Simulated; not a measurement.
The einsteinium ion Es77+, 22 electrons, occupied as [Ne] 3s2 3p4 3d4 4d2 (not the ground configuration).

Method: Dirac Kohn-Sham, BP86, spin-unpolarised, spherical densities, finite nucleus; open shells fill j = l - 1/2 first; Fermi nuclear charge, rms radius 5.85 fm (estimated from 0.836 A^(1/3) + 0.57 fm); computed with a radial shooting solver on a logarithmic mesh with Libxc functionals.

Energy parts (hartree):
part                       energy
total                 -26676.4798
kinetic                35776.1375
electron-nucleus      -64932.8943
Hartree                 2779.9705
exchange-correlation    -299.6935

Orbitals (lengths in bohr, moments of r in powers of bohr; <r^-3> diverges for s and p1/2; r(max) is where P^2 peaks):
orbital	occ.	eigenvalue (hartree)	<r^-3>	<r^2>	r(max)	<r>
1s1/2	2	-5338.341	-	0.0002114	0.007065	0.01220
2s1/2	2	-1215.486	-	0.003038	0.04313	0.05002
2p1/2	2	-1186.808	-	0.002048	0.03002	0.03999
2p3/2	4	-980.1301	47050	0.003170	0.03982	0.05102
3s1/2	2	-465.0454	-	0.01828	0.1195	0.1259
3p1/2	2	-453.3502	-	0.01609	0.1096	0.1170
3p3/2	2	-399.3804	13620	0.02097	0.1273	0.1344
3d3/2	4	-383.3274	2481	0.01518	0.09626	0.1143
3d5/2	0	-372.3233	1827	0.01642	0.1008	0.1193
4s1/2	0	-239.5175	-	0.06643	0.2440	0.2423
4p1/2	0	-234.3752	-	0.06313	0.2365	0.2351
4p3/2	0	-213.8518	5421	0.07626	0.2625	0.2589
4d3/2	2	-206.9717	1025	0.06714	0.2418	0.2416
4d5/2	0	-202.6312	735.9	0.07052	0.2485	0.2480

The highest occupied level is 4d3/2 at -5632.0 eV. The configuration is held as typed, so some empty levels lie below it. The electron density at the nucleus is 1.111e+07 e/bohr^3.

The run behind this took 0.09 s on one thread (processor not recorded).
